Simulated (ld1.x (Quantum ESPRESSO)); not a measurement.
## P (Z = 15): excitation energies, all-electron against RRKJ

| Property | Result |
| --- | --- |
| Element | phosphorus (P) |
| Generator | ld1.x (Quantum ESPRESSO) 7.5 |
| Type | norm-conserving RRKJ (Kleinman–Bylander form) |
| Functional | LDA (PZ) |
| Relativity | non-relativistic |
| Frozen core | [He] |
| Valence charge | 13 |
| Reference configuration | 2s2 2p6 3s2 3p3 |
| Partial waves | 2p (bound): rc 0.85 bohr; 2s (bound): rc 0.65 bohr |
| Local potential | the s channel |
| Core correction | Bessel-smoothed model core, default radius (core density twice the valence density) |

Occupied shells without a wave of their own: 3p, 3s. They enter only through the test configuration that unscreens the potential, and ld1.x also counts them in the model core charge.

Energies are relative to the spin-unpolarised reference configuration 2s2 2p6 3s2 3p3; without spin polarisation the order of configurations can differ from experiment. Spin-polarised rows fill each open shell by Hund’s rule, majority spin first.

ld1.x takes every shell without a wave as core, so the model core holds the 3p, 3s electrons as well and exchange and correlation see them twice. This cancels in the reference configuration, but the file is broken for other ones, and its errors say nothing about a proper core correction.

| valence configuration | charge | ΔE all-electron (eV) | error AE − PS (meV) |
| --- | --- | --- | --- |
| 2s2 2p6 3s2 3p2 | +1 | 9.833 | +150 |
| 2s2 2p6 3s2 3p1 | +2 | 29.095 | +157 |
| 2s2 2p6 3s2 3p0 | +3 | 59.000 | -52 |
| 2s1 2p6 3s2 3p3 | +1 | 186.783 | -567 |
| 2s2 2p6 3s2 3p2.5 | +0.5 | 3.827 | +90 |
| 2s2 2p6 3s1 3p4 | 0 | 8.407 | -547 |
| 2s2 2p6 3s1 3p0 | +4 | 111.064 | -1492 |
| 2s2 2p6 3s2 3p3 (spin-polarised) | 0 | -1.510 | -527 |
| 2s2 2p6 3s2 3p2 (spin-polarised) | +1 | 8.990 | -166 |

Levels in the configuration 2s2 2p6 3s2 3p0:

| level | all-electron (eV) | pseudo (eV) |
| --- | --- | --- |
| 2s | -210.609 | -210.061 |
| 2p | -163.059 | -162.384 |
| 3s | -45.637 | -46.684 |

The potential misses its own reference levels by up to 0.3 eV.

Run time: the calculation behind this took 1.4 s on one thread (processor not recorded).
